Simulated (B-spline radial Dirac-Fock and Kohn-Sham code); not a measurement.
## Scattering functions of Sb³⁸⁺

System: Sb³⁸⁺, [Ne] 3s2 3p1.

The computed values come from a radial atomic solver: Dirac-Fock orbitals of the configuration average with a finite nucleus. f₀ is the Fourier transform of the spherical electron density, S the Waller-Hartree incoherent function, and s = sin θ/λ. The electron scattering factor follows from the Mott-Bethe formula f_e = 0.023934 Å⁻¹·(Z − f₀)/s².

```csv
s (Å⁻¹),f₀,S,f_e (Å)
0,13.000,0.000,–
0.03,12.997,0.004,1010.618
0.04,12.995,0.007,568.504
0.05,12.993,0.011,363.868
0.07,12.985,0.021,185.682
0.09,12.976,0.035,112.354
0.11,12.964,0.052,75.236
0.14,12.942,0.085,46.473
0.18,12.904,0.139,28.141
0.24,12.831,0.244,15.860
0.31,12.721,0.400,9.534
0.39,12.564,0.618,6.048
0.51,12.272,1.007,3.564
0.66,11.829,1.565,2.152
0.85,11.177,2.317,1.319
1.09,10.280,3.231,0.820
1.41,9.092,4.275,0.505
1.82,7.761,5.348,0.312
2.35,6.426,6.519,0.193
3.04,5.103,7.851,0.119
3.92,3.737,9.211,0.074
5.06,2.464,10.402,0.045
6.54,1.617,11.260,0.028
```

f₀ starts at the number of electrons, 13, and has fallen to half at s ≈ 2.32 Å⁻¹. The sum of ⟨r²⟩ over the electrons is 0.4034 bohr². For an ion f_e diverges as s goes to zero, because of the net charge.
